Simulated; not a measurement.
Species: Co4+. Configuration: [Ar] 3d5. Calculated with a radial shooting solver on a logarithmic mesh with Libxc functionals: non-relativistic Kohn-Sham, revPBE, spin-polarised, spherical densities, point nucleus; open shells are filled with parallel spins first.

Normalised radial functions P(r) = r R(r), r in bohr:

r          2p up   3d up    4s up
0.006798  0.0246  0.0001   0.0721
0.009981  0.0507  0.0002   0.0966
0.01477   0.1042  0.0006   0.1241
0.02169   0.2050  0.0018   0.1467
0.03209   0.3918  0.0053   0.1513
0.04712   0.6957  0.0147   0.1169
0.06973   1.1449  0.0398   0.0213
0.1024    1.6513  0.0979  -0.1249
0.1515    2.0158  0.2221  -0.2529
0.2224    1.9291  0.4355  -0.2177
0.3292    1.3123  0.7316   0.0636
0.4872    0.5549  0.9964   0.3890
0.7153    0.1256  1.0496   0.3306
1.059     0.0110  0.8195  -0.2253
1.554     0.0003  0.4494  -0.7503
2.3       0.0000  0.1483  -0.7150
3.377     0.0000  0.0240  -0.2911
4.997     0.0000  0.0012  -0.0394

2p up: eigenvalue -830.02 eV, 0 radial nodes, <r> = 0.227 bohr, 90 % of the charge inside 0.371 bohr. 3d up: eigenvalue -68.586 eV, 0 radial nodes, <r> = 0.866 bohr, 90 % of the charge inside 1.42 bohr. 4s up (empty): eigenvalue -45.516 eV, 3 radial nodes at r = 0.0742, 0.307, 0.925 bohr, <r> = 2.03 bohr, 90 % of the charge inside 2.92 bohr.

The run behind this took 0.13 s (wall time) on one thread (processor not recorded).
